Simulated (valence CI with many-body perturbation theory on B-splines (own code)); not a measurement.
**E1 line list for Bk LXXXIII**

Level of theory: relativistic CI+MBPT: five valence electrons over a frozen Dirac-Fock core [Ne], radial functions for each j: 9 s, 9 p, 8 d, 6 f, 3 g, 1 h, with the one-electron correlation potential Σ1, the two-electron term Σ2, the three-electron term Σ3, Breit, model QED; selected CI, second order for the rest (own B-spline code, finite nucleus).

The last digits are not significant, and no measured levels were compared; by estimate large intervals hold to a few tenths of a per cent, small ones and those within an open d or f shell to about a per cent. Among the levels kept, up to 620 cm⁻¹ of a level comes from second order outside the variational space, and about a tenth of that is noise between levels of different J, which matters for small intervals.

Lines 101 to 150 of 221 in falling wavelength, among levels below 176.00 Ry, chosen from the strongest by gf and those to the six lowest levels. Wavelengths and rates use the calculated energies. Electric multipoles are in the length gauge, E1 and E2 with the static RPA response of the core. Weak lines are less certain than strong ones. Lines between different terms over intervals too small for the method are left out, as are lines whose strength nearly cancels. The highest levels of a list are the least certain.

Levels are named by their leading jj configuration (3d3/2^4 stands for four electrons in 3d with j = 3/2), which in mixed levels can hold well under half, so a name can repeat and another be missing. Letters in brackets count levels of one name in rising energy.

```
λ vac (nm)                               Upper                               Lower   A (s⁻¹)  S (a.u.) with core polarisation  S without
     2.253  (3s 3p1/2^2 3p3/2 3d5/2) J=7/2 [b]  (3s^2 3p1/2 3p3/2 3d3/2) J=5/2 [b]  5.63e+10                         2.54e-03   2.57e-03
     2.245  (3s^2 3p1/2 3d3/2 3d5/2) J=5/2 [b]  (3s^2 3p1/2 3p3/2 3d3/2) J=3/2 [c]  3.42e+10                         1.15e-03   1.16e-03
     2.114  (3s^2 3p1/2 3p3/2 3d5/2) J=3/2 [a]          (3s^2 3p1/2 3p3/2^2) J=1/2  7.98e+09                         1.49e-04   1.50e-04
     2.104  (3s^2 3p1/2 3p3/2 3d5/2) J=7/2 [a]          (3s^2 3p1/2 3p3/2^2) J=5/2  4.06e+09                         1.49e-04   1.51e-04
     2.099  (3s 3p1/2^2 3p3/2 3d5/2) J=3/2 [a]  (3s^2 3p1/2 3p3/2 3d3/2) J=3/2 [b]  5.37e+10                         9.80e-04   9.89e-04
     2.055  (3s 3p1/2^2 3p3/2 3d5/2) J=3/2 [a]          (3s 3p1/2^2 3p3/2^2) J=1/2  7.29e+10                         1.25e-03   1.26e-03
     2.036  (3s^2 3p1/2 3p3/2 3d5/2) J=3/2 [a]          (3s^2 3p1/2 3p3/2^2) J=5/2  9.16e+10                         1.53e-03   1.54e-03
     2.021  (3s 3p1/2^2 3p3/2 3d5/2) J=3/2 [a]  (3s^2 3p1/2 3p3/2 3d3/2) J=3/2 [a]  3.41e+11                         5.55e-03   5.60e-03
     2.020  (3s^2 3p1/2 3p3/2 3d5/2) J=5/2 [a]          (3s^2 3p1/2 3p3/2^2) J=5/2  5.25e+11                         1.28e-02   1.29e-02
     2.011  (3s^2 3p1/2 3d3/2 3d5/2) J=7/2 [a]      (3s^2 3p1/2 3p3/2 3d3/2) J=7/2  2.64e+11                         8.47e-03   8.54e-03
     2.001  (3s^2 3p1/2 3d3/2 3d5/2) J=5/2 [c]  (3s^2 3p1/2 3p3/2 3d3/2) J=3/2 [c]  1.14e+12                         2.70e-02   2.72e-02
     1.987  (3s^2 3p1/2 3p3/2 3d5/2) J=3/2 [a]          (3s^2 3p1/2 3p3/2^2) J=3/2  7.74e+11                         1.20e-02   1.21e-02
     1.985  (3s^2 3p1/2 3d3/2 3d5/2) J=5/2 [b]      (3s^2 3p1/2 3p3/2 3d3/2) J=7/2  4.58e+10                         1.06e-03   1.07e-03
     1.973  (3s^2 3p1/2 3d3/2 3d5/2) J=5/2 [a]  (3s^2 3p1/2 3p3/2 3d3/2) J=5/2 [a]  1.96e+11                         4.45e-03   4.49e-03
     1.972  (3s^2 3p1/2 3p3/2 3d5/2) J=5/2 [a]          (3s^2 3p1/2 3p3/2^2) J=3/2  2.90e+11                         6.57e-03   6.63e-03
     1.971      (3s 3p1/2^2 3p3/2 3d5/2) J=5/2          (3s 3p1/2^2 3p3/2^2) J=5/2  8.26e+11                         1.87e-02   1.89e-02
     1.971  (3s 3p1/2^2 3p3/2 3d5/2) J=3/2 [b]  (3s^2 3p1/2 3p3/2 3d3/2) J=1/2 [a]  1.52e+11                         2.30e-03   2.32e-03
     1.969          (3s^2 3p1/2^2 3d5/2) J=5/2          (3s^2 3p1/2^2 3p3/2) J=3/2  1.19e+12                         2.69e-02   2.71e-02
     1.963  (3s^2 3p1/2 3p3/2 3d5/2) J=3/2 [b]          (3s^2 3p1/2 3p3/2^2) J=1/2  1.18e+12                         1.77e-02   1.78e-02
     1.963  (3s^2 3p1/2 3d3/2 3d5/2) J=5/2 [b]  (3s^2 3p1/2 3p3/2 3d3/2) J=3/2 [b]  9.36e+11                         2.10e-02   2.11e-02
     1.961  (3s^2 3p1/2 3d3/2 3d5/2) J=3/2 [b]  (3s^2 3p1/2 3p3/2 3d3/2) J=3/2 [c]  2.94e+11                         4.37e-03   4.41e-03
     1.960  (3s^2 3p1/2 3d3/2 3d5/2) J=7/2 [a]  (3s^2 3p1/2 3p3/2 3d3/2) J=5/2 [a]  9.91e+11                         2.95e-02   2.97e-02
     1.954      (3s^2 3p1/2 3d3/2 3d5/2) J=9/2      (3s^2 3p1/2 3p3/2 3d3/2) J=7/2  1.25e+12                         4.59e-02   4.63e-02
     1.953      (3s 3p1/2^2 3p3/2 3d5/2) J=1/2          (3s 3p1/2^2 3p3/2^2) J=1/2  1.16e+12                         8.52e-03   8.60e-03
     1.951      (3s^2 3p1/2 3p3/2 3d5/2) J=1/2          (3s^2 3p1/2 3p3/2^2) J=1/2  1.54e+12                         1.13e-02   1.14e-02
     1.950  (3s^2 3p1/2 3p3/2 3d5/2) J=5/2 [b]          (3s^2 3p1/2 3p3/2^2) J=5/2  4.49e+11                         9.86e-03   9.95e-03
     1.946  (3s^2 3p1/2 3d3/2 3d5/2) J=3/2 [a]  (3s^2 3p1/2 3p3/2 3d3/2) J=3/2 [b]  6.98e+11                         1.01e-02   1.02e-02
     1.943  (3s^2 3p1/2 3d3/2 3d5/2) J=3/2 [b]  (3s^2 3p1/2 3p3/2 3d3/2) J=1/2 [b]  9.20e+11                         1.33e-02   1.34e-02
     1.942  (3s 3p1/2^2 3p3/2 3d5/2) J=7/2 [a]          (3s 3p1/2^2 3p3/2^2) J=5/2  1.27e+12                         3.66e-02   3.69e-02
     1.940  (3s 3p1/2^2 3p3/2 3d5/2) J=3/2 [b]          (3s 3p1/2^2 3p3/2^2) J=1/2  8.63e+11                         1.24e-02   1.26e-02
     1.938  (3s^2 3p1/2 3d3/2 3d5/2) J=3/2 [a]  (3s^2 3p1/2 3p3/2 3d3/2) J=1/2 [a]  4.57e+11                         6.58e-03   6.64e-03
     1.935  (3s^2 3p1/2 3d3/2 3d5/2) J=5/2 [b]  (3s^2 3p1/2 3p3/2 3d3/2) J=5/2 [a]  4.05e+11                         8.68e-03   8.76e-03
     1.933  (3s^2 3p1/2 3p3/2 3d5/2) J=7/2 [b]          (3s^2 3p1/2 3p3/2^2) J=5/2  2.07e+12                         5.91e-02   5.96e-02
     1.931  (3s^2 3p1/2 3d3/2 3d5/2) J=5/2 [a]  (3s^2 3p1/2 3p3/2 3d3/2) J=3/2 [a]  1.49e+12                         3.17e-02   3.20e-02
     1.931      (3s^2 3p1/2 3d3/2 3d5/2) J=1/2  (3s^2 3p1/2 3p3/2 3d3/2) J=3/2 [b]  2.86e+11                         2.03e-03   2.05e-03
     1.923      (3s^2 3p1/2 3d3/2 3d5/2) J=1/2  (3s^2 3p1/2 3p3/2 3d3/2) J=1/2 [a]  1.17e+12                         8.24e-03   8.32e-03
     1.923  (3s 3p1/2^2 3p3/2 3d5/2) J=3/2 [a]          (3s 3p1/2^2 3p3/2^2) J=5/2  1.88e+11                         2.64e-03   2.67e-03
     1.922      (3s 3p1/2^2 3p3/2 3d5/2) J=1/2  (3s^2 3p1/2 3p3/2 3d3/2) J=3/2 [a]  9.58e+10                         6.72e-04   6.78e-04
     1.920  (3s^2 3p1/2 3d3/2 3d5/2) J=5/2 [c]  (3s^2 3p1/2 3p3/2 3d3/2) J=5/2 [b]  1.44e+11                         3.02e-03   3.05e-03
     1.918  (3s^2 3p1/2 3d3/2 3d5/2) J=3/2 [a]  (3s^2 3p1/2 3p3/2 3d3/2) J=5/2 [a]  1.72e+11                         2.39e-03   2.41e-03
     1.913  (3s^2 3p1/2 3d3/2 3d5/2) J=7/2 [b]  (3s^2 3p1/2 3p3/2 3d3/2) J=5/2 [b]  1.33e+12                         3.67e-02   3.70e-02
     1.909  (3s 3p1/2^2 3p3/2 3d5/2) J=3/2 [b]  (3s^2 3p1/2 3p3/2 3d3/2) J=3/2 [a]  1.18e+11                         1.62e-03   1.63e-03
     1.908  (3s^2 3p1/2 3d3/2 3d5/2) J=3/2 [a]          (3s 3p1/2^2 3p3/2^2) J=1/2  4.48e+10                         6.14e-04   6.20e-04
     1.905  (3s^2 3p1/2 3p3/2 3d5/2) J=5/2 [b]          (3s^2 3p1/2 3p3/2^2) J=3/2  2.10e+12                         4.30e-02   4.34e-02
     1.896  (3s^2 3p1/2 3p3/2 3d5/2) J=3/2 [b]          (3s^2 3p1/2 3p3/2^2) J=5/2  1.89e+11                         2.55e-03   2.57e-03
     1.895  (3s^2 3p1/2 3d3/2 3d5/2) J=5/2 [b]  (3s^2 3p1/2 3p3/2 3d3/2) J=3/2 [a]  7.47e+10                         1.50e-03   1.52e-03
     1.885  (3s 3p1/2^2 3p3/2 3d5/2) J=7/2 [b]          (3s 3p1/2^2 3p3/2^2) J=5/2  6.16e+11                         1.63e-02   1.64e-02
     1.879  (3s^2 3p1/2 3d3/2 3d5/2) J=3/2 [a]  (3s^2 3p1/2 3p3/2 3d3/2) J=3/2 [a]  1.66e+11                         2.17e-03   2.19e-03
     1.853  (3s^2 3p1/2 3p3/2 3d5/2) J=3/2 [b]          (3s^2 3p1/2 3p3/2^2) J=3/2  2.11e+08                         2.65e-06   2.66e-06
     1.843      (3s^2 3p1/2 3p3/2 3d5/2) J=1/2          (3s^2 3p1/2 3p3/2^2) J=3/2  1.75e+11                         1.08e-03   1.09e-03
```

Run time: the calculation behind this needed 2.4 min of wall time on one thread of Arm Neoverse V2. The host was shared, so the time is rough.
